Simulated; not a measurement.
Reactions of BFGaH$_{3}$ (`[BH2][GaH][F]`).

Computed with an electronic-structure code on PBE0-D4/def2-TZVP structures; ΔE is electronic, products minus reactants. CCSD(T)/CBS adds triple-zeta CCSD(T) − MP2 to the extrapolated MP2 energy (def2 sets, frozen cores). This one scheme is used for every species. Double bonds are as drawn, so ΔE can hold a change between cis and trans. DFT in def2-TZVPP. For Br, Ga, Ge, Se outer-core shells are correlated without core-valence functions, which leaves a few kJ/mol of doubt a bond. Scalar relativity is left out up to krypton. Each species was taken in one conformer, which may not be the lowest.

```json
{"reaction": "`[BH2][GaH][F]` + `C[SiH2][SiH2]F` → `[BH2][GaH][SiH2]C` + `F[SiH2]F`", "CCSD(T)/CBS(def2) (kJ/mol)": "-81"}
{"reaction": "`[BH2][GaH][F]` + `FCCC[SiH3]` → `[BH2][GaH][CH2]CF` + `FC[SiH3]`", "CCSD(T)/CBS(def2) (kJ/mol)": "172"}
{"reaction": "`[BH2][GaH][F]` + ethylmethylamine → `BN(C)CC` + `[F][GaH2]`", "CCSD(T)/CBS(def2) (kJ/mol)": "?"}
{"reaction": "`[BH2][GaH][F]` + H₂Se → `[F][GaH][SeH]` + BH₃", "CCSD(T)/CBS(def2) (kJ/mol)": "-116"}
{"reaction": "`[BH2][GaH][F]` + `C/C(O)=C/Br` → `B/C=C(\\C)O` + `[F][GaH][Br]`", "CCSD(T)/CBS(def2) (kJ/mol)": "-228"}
{"reaction": "`[BH2][GaH][F]` + `C[SiH3]` → `[BH2][GaH][SiH2]C` + H–F", "CCSD(T)/CBS(def2) (kJ/mol)": "?"}
{"reaction": "`[BH2][GaH][F]` + `F[CH2][GeH2][Br]` → `F[CH2][GaH][F]` + `[BH2][GeH2][Br]`", "CCSD(T)/CBS(def2) (kJ/mol)": "-4"}
{"reaction": "`[BH2][GaH][F]` + `[CH3][Al]([NH2])[Br]` → `[BH2][GaH][CH3]` + `[NH2][Al]([F])[Br]`", "CCSD(T)/CBS(def2) (kJ/mol)": "-68"}
{"reaction": "`[BH2][GaH][F]` + `OC1(F)CC1` → `F[BH][GaH][F]` + `OC1CC1`", "CCSD(T)/CBS(def2) (kJ/mol)": "-183"}
{"reaction": "`[BH2][GaH][F]` + `[SiH3][CH2][GeH2][Cl]` → `[BH2][GeH2][CH2][SiH3]` + `[F][GaH][Cl]`", "CCSD(T)/CBS(def2) (kJ/mol)": "?"}
```

Problem. Fill in the missing values. (Best estimate.)

Solution. The calculation gave: `[BH2][GaH][F]` + ethylmethylamine → `BN(C)CC` + `[F][GaH2]`: -167.7 kJ/mol; `[BH2][GaH][F]` + `C[SiH3]` → `[BH2][GaH][SiH2]C` + H–F: +78.7 kJ/mol; `[BH2][GaH][F]` + `[SiH3][CH2][GeH2][Cl]` → `[BH2][GeH2][CH2][SiH3]` + `[F][GaH][Cl]`: -41.4 kJ/mol.

Largest T1 diagnostic: 0.015, for `F[BH][GaH][F]`.

Wall-clock times of runs on species here (2 to 15 atoms): PBE0-D4/def2-TZVPP single point (30 runs), 0.15 to 10 s each on 2 to 4 threads; PBE0-D4/def2-TZVP relaxation (30 runs), 0.76 to 97 s each on 2 to 4 threads; CCSD(T)/def2-TZVPP single point (30 runs), 0.25 s to 14 min each on 2 to 4 threads, plus one NVIDIA H100 GPU for 2 of the runs; PBE0-D4/def2-TZVP vibrational analysis (24 runs), 1.2 s to 17 min each on 2 to 4 threads. They ran on various AMD EPYC, Arm Neoverse and Intel Xeon processors (where recorded). Some hosts and some GPUs were shared with other jobs. The program was a development build.
